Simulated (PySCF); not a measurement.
Species: C8H6F (doublet state).
Cartesian coordinates in Å at the GFN2-xTB level; atoms count from 1:
```
atom  x, y, z in Å
F1     0.493    2.581   -0.112
C2     0.587    1.252    0.042
C3     1.414    0.440   -0.619
C4     1.186   -0.943   -0.175
C5    -0.224   -1.468   -0.313
C6    -1.336   -0.732   -0.845
C7    -1.543    0.369   -0.097
C8    -0.425    0.530    0.911
C9     0.196   -0.867    0.976
H10    2.138    0.731   -1.357
H11    2.003   -1.648   -0.175
H12   -1.896   -1.027   -1.713
H13   -2.258    1.149   -0.291
H14   -0.679    1.032    1.841
H15    0.340   -1.390    1.906
```

The hyperfine couplings belong to this conformer and change with its torsions.

The species is `FC1=C[C@@H]2[C]3C=C[C@H]1[C@@H]32` [radical].

The calculation used PySCF, UKS B3LYP, pcH-1 on C F H, non-relativistic, mean-field spin-orbit, GIAO. One conformer (not necessarily the lowest) at the GFN2-xTB geometry, without solvent, vibrations or thermal averaging. Couplings are sensitive to structure, and on GFN2-xTB geometries they can be far from those on DFT ones. Stability of the SCF solution: not tested.

**Question.** Match the computed a_iso(13C) values +356.8, +47.5, +34.7, -18.9, +15.9, +12.2, -1.5, +0.6 MHz with the sites C2; C3; C4; C5; C6; C7; C8; C9.

**Answer.** 
```csv
site,a_iso (MHz),ρ(0) (bohr⁻³),position,distance from C5 (Å),spin population,largest |T| (MHz)
C2,+47.5,+0.0422,3 bonds from C5,2.86,+0.06,8.1
C3,+12.2,+0.0109,2 bonds from C5,2.53,-0.01,4.8
C4,-1.5,-0.0014,1 bond from C5,1.51,0.00,7.7
C5,+356.8,+0.3173,largest spin population,0.00,+0.86,130.6
C6,+0.6,+0.0005,1 bond from C5,1.44,-0.10,14.8
C7,+34.7,+0.0309,2 bonds from C5,2.27,+0.16,23.8
C8,+15.9,+0.0141,2 bonds from C5,2.35,+0.01,5.5
C9,-18.9,-0.0168,1 bond from C5,1.48,-0.02,6.4
```

ρ(0) is the spin density at the nucleus and T the dipolar tensor. Largest spin populations (Mulliken): C5 (+0.86), C7 (+0.16) and C6 (-0.10). The angles at C5 add up to 295.9°, so it is pyramidal.

Cost: the PySCF run behind this (15 atoms in its input) needed 2.9 min on one thread of Intel Xeon at 2.5 GHz, with a peak memory of 1 GiB. The host was shared with other jobs.
